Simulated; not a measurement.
Bh, 107 electrons, occupied as [Rn] 5f14 6d5 7s2. All-electron calculation, Dirac Kohn-Sham, exchange-only PBE, spin-unpolarised, spherical densities, point nucleus; open shells are shared between the two j in proportion to 2j + 1. Program: a radial shooting solver on a logarithmic mesh with Libxc functionals.

Normalised radial functions P(r) = r R(r) (large component), r in bohr:

r	6p1/2	5f7/2	6d3/2
0.0004693	0.0187	0.0000	0.0000
0.0007524	0.0260	0.0000	0.0000
0.001206	0.0368	0.0000	0.0001
0.001934	0.0531	0.0000	0.0002
0.0031	0.0780	0.0000	0.0006
0.004971	0.1151	0.0000	0.0018
0.007969	0.1658	0.0001	0.0051
0.01278	0.2177	0.0008	0.0144
0.02048	0.2243	0.0044	0.0385
0.03284	0.0968	0.0209	0.0892
0.05264	-0.1835	0.0839	0.1568
0.08508	-0.2934	0.2673	0.1485
0.1364	0.1749	0.5659	-0.0614
0.2187	0.3625	0.6079	-0.2326
0.3506	-0.4847	-0.1363	0.1026
0.562	-0.1704	-1.0781	0.3295
0.901	1.0396	-1.0512	-0.2521
1.445	0.8026	-0.4613	-0.7426
2.316	0.1736	-0.0996	-0.6128
3.713	0.0096	-0.0091	-0.2762
5.952	0.0001	-0.0002	-0.0716
9.543	0.0000	0.0000	-0.0083

6p1/2: eigenvalue -64.693 eV, 4 radial nodes at r = 0.0394, 0.119, 0.274, 0.596 bohr, <r> = 1.15 bohr, 90 % of the charge inside 1.64 bohr. 5f7/2: eigenvalue -32.689 eV, 1 radial node at r = 0.330 bohr, <r> = 0.845 bohr, 90 % of the charge inside 1.30 bohr. 6d3/2: eigenvalue -4.612 eV, 3 radial nodes at r = 0.123, 0.318, 0.767 bohr, <r> = 2.12 bohr, 90 % of the charge inside 3.33 bohr.

Timing: the run behind this took 0.23 s of wall time on one thread (processor not recorded).
